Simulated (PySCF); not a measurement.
Isomers of C8H10N2, one GFN2-xTB conformer each. Single-point energies are computed at PBE0/pcSseg-1 (PySCF, gas phase, no added dispersion term), electronic only.

Problem. Rank them by PBE0/pcSseg-1 energy, lowest first (kJ/mol).
A. `[CH3:1]/[N:2]=[CH:3]\[c:4]1[cH:5][cH:6][n:7][cH:8][c:9]1[CH3:10]` with N2–C3–C4–C5 -57°
B. `CC(C)(C)/C(C#N)=C\C#N`
C. `[H]/[N:3]=[C:2](\[CH3:1])[CH2:4][c:5]1[cH:6][cH:7][cH:8][n:9][cH:10]1` with C1–C2–C4–C5 -69°, C2–C4–C5–C6 114°
D. `[CH2:1]=[CH:2][c:3]1[cH:4][c:5]([CH3:6])[n:7][n:8][c:9]1[CH3:10]` with C1–C2–C3–C4 31°
E. `[H]/[N:1]=[CH:2]/[CH:3]=[N:4]\[C@H:5]1[CH:6]=[CH:7][CH:8]=[CH:9][CH2:10]1` with N1–C2–C3–N4 21°, C3–N4–C5–C6 152°, N4–C5–C6–C7 155°, C6–C7–C8–C9 -15°, C8–C9–C10–C5 31°, N4–C5–C10–C9 -166°
F. `[CH2:1]=[CH:2][CH2:3][n:4]1[cH:5][c:6]([CH:7]=[CH2:8])[cH:9][n:10]1` with C1–C2–C3–N4 -127°, C2–C3–N4–C5 63°, C5–C6–C7–C8 5°
G. `[CH:1]#[C:2][CH2:3][n:4]1[cH:5][c:6]([CH3:7])[c:8]([CH3:9])[n:10]1` with C2–C3–N4–C5 -54°

Solution. C (0.0), A (37.5), D (92.6), B (104.6), F (134.8), G (186.9), E (193.3).

As drawn, the lowest has an aromatic ring, which the highest lacks; the highest has a C=C bond outside aromatic rings, which the lowest lacks. Neighbours about 10 kJ/mol apart or less (C#CCn1cc(C)c(C)n1 and [H]/N=C/C=N\[C@H]1C=CC=CC1) can change places with a better method, another conformer or zero-point energy. GFN2-xTB itself gives, in the same order: 3.9, 0.0, 51.1, 157.4, 88.6, 90.7, 190.4. GFN2-xTB puts C/N=C\c1ccncc1C lowest instead; measured from each level's own lowest isomer, the values differ by up to 96.2 kJ/mol (C#CCn1cc(C)c(C)n1: 90.7 against 186.9).

Problem. Which frontier levels, dipoles and rotational constants go with these structures?

Solution. 
| SMILES | HOMO (eV, PBE0/pcSseg-1) | LUMO (eV) | dipole (D) | A, B, C (MHz) |
| --- | --- | --- | --- | --- |
| [H]/N=C(\C)Cc1cccnc1 | -7.24 | -0.84 | 3.75 | 2884, 873.2, 785.1 |
| C/N=C\c1ccncc1C | -7.09 | -1.34 | 0.82 | 2182, 1098, 801.2 |
| C=Cc1cc(C)nnc1C | -6.42 | -1.73 | 4.26 | 1965, 1191, 754.6 |
| CC(C)(C)/C(C#N)=C\C#N | -8.41 | -2.70 | 2.26 | 1794, 1108, 805.9 |
| C=CCn1cc(C=C)cn1 | -6.32 | -0.47 | 2.19 | 2667, 781.4, 631.0 |
| C#CCn1cc(C)c(C)n1 | -6.64 | 0.48 | 1.74 | 2815, 820.7, 689.0 |
| [H]/N=C/C=N\[C@H]1C=CC=CC1 | -6.07 | -1.86 | 2.98 | 2891, 903.0, 775.7 |

Time and hardware: 7 timed runs behind this (PBE0/pcSseg-1 NMR shielding; inputs of 20 atoms) needed 39 s to 3.4 min of wall time each (median 49 s), on one thread of Arm Neoverse V1 or Intel Xeon at 2.5 GHz (where recorded). Some hosts were shared with other jobs.
